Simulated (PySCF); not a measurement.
Estimate the missing entries of this data sheet.

Compound: C₇H₉PSi.
Cartesian coordinates in Å at the PBE0-D3(BJ)/def2-SVP level; atoms count from 1:
```
atom  x, y, z in Å
C1     0.2152    3.1609   -0.1571
C2     0.1716    2.0135    0.2434
P3     0.1192    0.4146    0.9795
C4     1.3952   -0.5296    0.0922
C5     2.8539   -0.2610    0.2072
C6     0.7824   -1.5555   -0.5545
C7    -0.6687   -1.5189   -0.5206
C8    -1.2262   -0.4661    0.1452
Si9   -3.0456   -0.1221    0.3312
H10    0.2479    4.1709   -0.5241
H11    3.2078   -0.3911    1.2429
H12    3.0871    0.7769   -0.0820
H13    3.4312   -0.9376   -0.4394
H14    1.3317   -2.3482   -1.0718
H15   -1.2666   -2.2974   -1.0063
H16   -3.4744   -0.1941    1.7618
H17   -3.3833    1.2420   -0.1778
H18   -3.7977   -1.1434   -0.4600
```

```tsv
property	level	value
point group	PBE0-D3(BJ)/def2-SVP	C1
rotational constants A, B, C	PBE0-D3(BJ)/def2-SVP	1.633, 0.980, 0.676 GHz
dipole moment	PBE0/def2-SVPD	1.75 D
HOMO energy	PBE0/def2-SVPD	-6.73 eV
LUMO energy	PBE0/def2-SVPD	-1.55 eV
lowest singlet excitation	TDDFT PBE0/def2-SVPD	4.33 eV (286 nm, f = 0.045)
strongest line among the 10 lowest singlet transitions	TDDFT PBE0/def2-SVPD	S2 at 4.33 eV (286 nm, f = 0.109)
lowest triplet excitation (Tamm–Dancoff)	TDA PBE0/def2-SVPD	2.79 eV
static isotropic polarisability	PBE0/def2-SVPD	135.3 au
vertical ionisation energy	ΔSCF PBE0/def2-SVPD	?
electronic spatial extent ⟨r²⟩ about the centre of nuclear charge	PBE0/def2-SVPD	1756 bohr²
13C chemical shifts (computed TMS as zero) by class	GIAO CAM-B3LYP/pcSseg-1	?
1H chemical shifts (computed TMS as zero) by class	GIAO CAM-B3LYP/pcSseg-1	7.11 (H15), 6.60 (H14), 4.37 (H16/H17/H18), 3.34 (H10), 2.36 (H11/H12/H13) ppm
isotropic shieldings of nuclei other than C and H, by class	GIAO CAM-B3LYP/pcSseg-1	?
```

Electronic properties: PySCF, gas phase, density fitting. NMR classes are plain means over equivalent atoms (diastereotopic ones count apart unless rotation or inversion swaps them), as if these changed places fast; in this geometry the members of some classes differ.

(1) Give the 13C chemical shifts (computed TMS as zero) by class.

(2) Give the isotropic shieldings of nuclei other than C and H, by class.

(3) What is the vertical ionisation energy?

Results:

(1) 172.3 (C4), 161.2 (C7), 145.6 (C8), 143.3 (C6), 110.1 (C1), 77.8 (C2), 17.1 (C5) ppm.

(2) 419 (Si9), 318 (P3) ppm.

(3) 8.30 eV.

The polarisability is 20.06 Å³ as a volume (1 au = 0.148185 Å³), or 1.69 au for each of the 80 electrons. The vertical singlet–triplet gap S1 − T1 is 1.54 eV (TDDFT singlet less Tamm–Dancoff triplet; S1: HOMO−1→LUMO, weight 0.95; T1: HOMO→LUMO, weight 0.95). The dipole matches unit charges of opposite sign 0.36 Å apart (1 e·Å = 4.8032 D). The largest Löwdin shares of the HOMO are 0.24 on C8, 0.22 on C4, 0.14 on C7 and 0.14 on C6.

For the NMR shielding job (CAM-B3LYP/pcSseg-1), hardware: one thread, Arm Neoverse V1 (aarch64) (shared host). Cost: 50 s, 1.2 GiB resident at most.

One conformer stands for the species.
